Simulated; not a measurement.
Results of a calculation; reference values are marked as such.
Valence configurations of Mt I (all share [Rn]). Level of theory: scalar-relativistic Kohn-Sham, PBEsol, spin-polarised, spherical densities, point nucleus; open shells are filled with parallel spins first (spin-orbit coupling, left out, can overturn this in heavy ions) (a radial shooting solver on a logarithmic mesh with Libxc functionals). Energies are relative to 5f14 6d7 7s2; eigenvalues in eV for spin up.

valence               E (eV)  moment (Bohr magnetons)    e(5f)    e(6d)   e(7p)    e(7s)
5f14 6d7 7s2           0.000                        3  -49.899   -6.546       -   -8.750
5f13 6d8 7s2          46.920                        3  -56.196   -7.237       -   -8.769
5f14 6d8 7s1           2.608                        3  -48.416   -5.645       -   -8.366
5f12 6d9 7s2          98.370                        3  -62.528   -7.912       -   -8.763
5f13.5 6d8 7s1 7p0.5  27.141                        4  -53.371   -7.538  -1.803   -9.612
5f13.5 6d7.5 7s2      22.896                        3  -53.044   -6.894       -   -8.763
5f13 6d7 7s2 7p1      52.576                        5  -60.262  -10.626  -2.502  -11.318
5f14 6d7 7s1.5 7p0.5   3.137                        4  -51.029   -7.671  -1.865   -9.788
5f14 6d6 7s2 7p1       4.336                        5  -53.746   -9.724  -2.533  -11.156
5f14 6d7.5 7s1.5       1.288                        3  -49.145   -6.085       -   -8.553

A standard periodic table (an extrapolation for this element) lists [Rn] 5f14 6d7 7s2 as the ground configuration; this level of theory agrees among the configurations tried. The energies are those of spherical high-spin densities, not of single terms.

Run times: 10 timed runs behind this took 0.42 to 0.44 s of wall time each (median 0.42 s), on one thread (processor not recorded).
